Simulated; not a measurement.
A set of 12 reactions (redistribution), with CCSD(T)/CBS values in kJ/mol:

| reaction | ΔE |
| --- | --- |
| `BN([SiH3])[SiH2]C` + `CBCC` → `CBC[SiH2]C` + `BN(C)[SiH3]` | 57.1 |
| `N[SiH]([SiH3])CCl` + `CS[SiH](N)Cl` → `CS[SiH](N)[SiH3]` + `N[SiH](Cl)CCl` | -8.0 |
| `[F][Ge]([F])([Br])[Br]` + `BC(=C)C` → `[CH3][Ge]([F])([F])[Br]` + `BC(=C)Br` | 63.9 |
| `[F][SnH2][AsH2]` + `C=CCN[SiH3]` → `[SiH3]N[AsH2]` + `C=C[CH2][SnH2][F]` | 24.2 |
| `[BH2][SnH]([Cl])[O]C` + `[OH][Zn][SiH3]` → `C[O][SnH]([OH])[Cl]` + `[BH2][Zn][SiH3]` | 52.7 |
| `[F][SnH2][AsH2]` + `CO[SiH](C)[SiH3]` → `C[SiH]([SiH3])[AsH2]` + `C[O][SnH2][F]` | 82.6 |
| `N[Si](N)(N)O` + `BCCB` → `N[SiH](N)N` + `BCC(B)O` | 221.5 |
| `F[Si]S` + `C[CH2][SnH2][F]` → `CC[Si]F` + `[F][SnH2][SH]` | 36.5 |
| `[CH3][W](=[O])([OH])=[S]` + `Cl[SiH]1C[SiH2]1` → `[CH3][W](=[O])(=[S])[Cl]` + `O[SiH]1C[SiH2]1` | 6.8 |
| `[F][Ge]([F])([F])[F]` + `C[CH2][Ga]([OH])[F]` → `[OH][Ge]([F])([F])[F]` + `C[CH2][Ga]([F])[F]` | -19.4 |
| `[F][Sn]([F])([F])[GeH3]` + `CO[Si](F)(F)F` → `C[O][Sn]([F])([F])[GeH3]` + `F[Si](F)(F)F` | -6.0 |
| `[CH3][In]([CH3])[F]` + `OB[SiH]1C[SiH2]1` → `[CH3][In]([OH])[F]` + `CB[SiH]1C[SiH2]1` | 53.9 |

Isolated molecules relaxed with PBE0-D4/def2-TZVP; ΔE leaves out vibrations. CCSD(T)/CBS adds triple-zeta CCSD(T) − MP2 to the extrapolated MP2 energy (def2 sets, frozen cores). This one scheme is used for every species. DFT in def2-TZVPP. B3LYP here is the variant with VWN-RPA as its local correlation; programs differ in this. Elements past krypton have def2 core potentials. For As, Br, Ga, Ge, In, Sn, W outer-core shells are correlated without core-valence functions, which leaves a few kJ/mol of doubt a bond. Scalar relativity is left out up to krypton. One conformer a species, not always the lowest. Close contacts that the SMILES don't draw, and that count in the energies: H···Si 1.63 Å in `O[SiH]1C[SiH2]1`.

Question: Give the mean, mean absolute and largest difference (level minus CCSD(T)/CBS, kJ/mol) for: PBE-D4, r2SCAN-D4, PBE0-D4, B3LYP-D4, ωB97M-V, r2SCAN, B3LYP, HF/def2-TZVPP, MP2/def2-TZVPP, SCS-MP2/def2-TZVPP, CCSD/def2-TZVPP, HF/CBS(def2), MP2/CBS(def2), CCSD/CBS(def2). (Estimate.)

Answer: Computed: 
| level | mean | mean absolute | largest |
| --- | --- | --- | --- |
| PBE-D4 | -0.5 | 4.9 | -11.8 |
| r2SCAN-D4 | 2.1 | 3.6 | 8.5 |
| PBE0-D4 | 1.7 | 3.9 | 9.4 |
| B3LYP-D4 | 1.3 | 5.3 | -15.9 |
| ωB97M-V | 1.1 | 3.4 | 7.8 |
| r2SCAN | 2.1 | 3.7 | 8.8 |
| B3LYP | 2.0 | 7.2 | -20.3 |
| HF/def2-TZVPP | 5.5 | 17.3 | 57.5 |
| MP2/def2-TZVPP | -0.2 | 5.0 | 14.9 |
| SCS-MP2/def2-TZVPP | -0.7 | 3.4 | -9.9 |
| CCSD/def2-TZVPP | 0.6 | 3.3 | 16.9 |
| HF/CBS(def2) | 5.9 | 16.9 | 56.4 |
| MP2/CBS(def2) | 0.4 | 4.7 | 17.7 |
| CCSD/CBS(def2) | 1.3 | 3.0 | 9.9 |

The largest T1 diagnostic in the set is 0.023, for `[CH3][W](=[O])([OH])=[S]` (customary mark 0.02).

CCSD(T)/CBS is a level of theory with its own doubt, and the functionals carry their triple-zeta basis error, so these figures describe this set and don't rank the functionals.

Wall-clock times of runs on species here (4 to 16 atoms): PBE-D4/def2-TZVPP single point (47 runs), 0.7 to 5.5 s each on 2 to 4 threads, plus one NVIDIA H100 GPU for 4 of the runs; B3LYP-D4/def2-TZVPP single point (47 runs), 1.1 to 11 s each on 2 to 4 threads, plus one NVIDIA H100 GPU for 4 of the runs; r2SCAN-D4/def2-TZVPP single point (47 runs), 1.1 to 10 s each on 2 to 4 threads, plus one NVIDIA H100 GPU for 4 of the runs; wB97M-V/def2-TZVPP single point (47 runs), 2.5 to 27 s each on 2 to 4 threads, plus one NVIDIA H100 GPU for 4 of the runs; PBE0-D4/def2-TZVP relaxation (47 runs), 5.5 s to 6.3 min each on 2 to 4 threads, plus one NVIDIA H100 GPU for 5 of the runs; PBE0-D4/def2-TZVP vibrational analysis (37 runs), 7 s to 4.7 min each on 2 to 4 threads, plus one NVIDIA H100 GPU for 2 of the runs. They ran on various AMD EPYC, Arm Neoverse and Intel Xeon processors (where recorded). Some hosts and some GPUs were shared with other jobs. The program was a development build.
